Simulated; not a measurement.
Reactions of CH5AlBFO, SMILES `C[BH][Al]([OH])[F]`.

Computed with an electronic-structure code on PBE0-D4/def2-TZVP structures; ΔE is electronic, products minus reactants. CCSD(T)/CBS is the MP2 limit (def2-TZVPP, def2-QZVPP) plus CCSD(T) − MP2 in def2-TZVPP, frozen cores. This one scheme is used for every species, atoms too. Double bonds are as drawn, so ΔE can hold a change between cis and trans. DFT in def2-TZVPP. No spin–orbit coupling; open shells (•) take unrestricted orbitals. Spin–orbit coupling would lower the free atoms: a little for Al, B, C, F, O. Elements past krypton have def2 core potentials. Bonds to Br, Se, Te are less sure, by a few kJ/mol each and by 10 to 20 or more in all where they break to atoms, as the def2 sets lack core-valence functions. Scalar relativity is left out up to krypton. One conformer a species, not always the lowest.

```csv
reaction,B2PLYP (kJ/mol),r2SCAN-D4 (kJ/mol),ωB97X-V (kJ/mol),CCSD(T)/CBS(def2) (kJ/mol)
`C[BH][Al]([OH])[F]` → Al• + B• + C• + F• + 5 H• + O•,3764,3814,3799,3801
`C[BH][Al]([OH])[F]` + `COC(C)C` → `CBC(C)C` + `C[O][Al]([OH])[F]`,-207,-206,-197,-206
`C[BH][Al]([OH])[F]` + `F/C=C/Cl` → `CB/C=C/Cl` + `[OH][Al]([F])[F]`,-328,-325,-309,-331
`C[BH][Al]([OH])[F]` + H₂Te → `[OH][Al]([F])[TeH]` + `BC`,-137,-139,-131,-140
`C[BH][Al]([OH])[F]` + H–F → `[OH][Al]([F])[F]` + `BC`,-209,-204,-199,-200
`C[BH][Al]([OH])[F]` + `CCO[SiH3]` → `[OH][Al]([F])[O][SiH3]` + `CBCC`,-263,-264,-253,-264
`C[BH][Al]([OH])[F]` + H₂Se → `[OH][Al]([F])[SeH]` + `BC`,-140,-142,-135,-141
`C[BH][Al]([OH])[F]` + `O[SiH2][TeH]` → `CB[SiH2]O` + `[OH][Al]([F])[TeH]`,-48,-52,-48,-49
`C[BH][Al]([OH])[F]` + `CC#CCF` → `CBCC#CC` + `[OH][Al]([F])[F]`,-303,-309,-291,-310
`C[BH][Al]([OH])[F]` + HBr → `[OH][Al]([F])[Br]` + `BC`,-182,-183,-177,-181
```

Largest T1 diagnostic: 0.018, for Al•.

Wall times of runs on species here (2 to 16 atoms): PBE0-D4/def2-TZVPP single point (22 runs), 0.15 to 16 s each on 2 to 4 threads; PBE0-D4/def2-TZVP vibrational analysis (20 runs), 1.2 s to 4.8 min each on 2 to 4 threads, plus one NVIDIA H100 GPU for one of the runs. They ran on various AMD EPYC, Arm Neoverse and Intel Xeon processors (where recorded). Some hosts and some GPUs were shared, so the times are rough. The program was a development build.
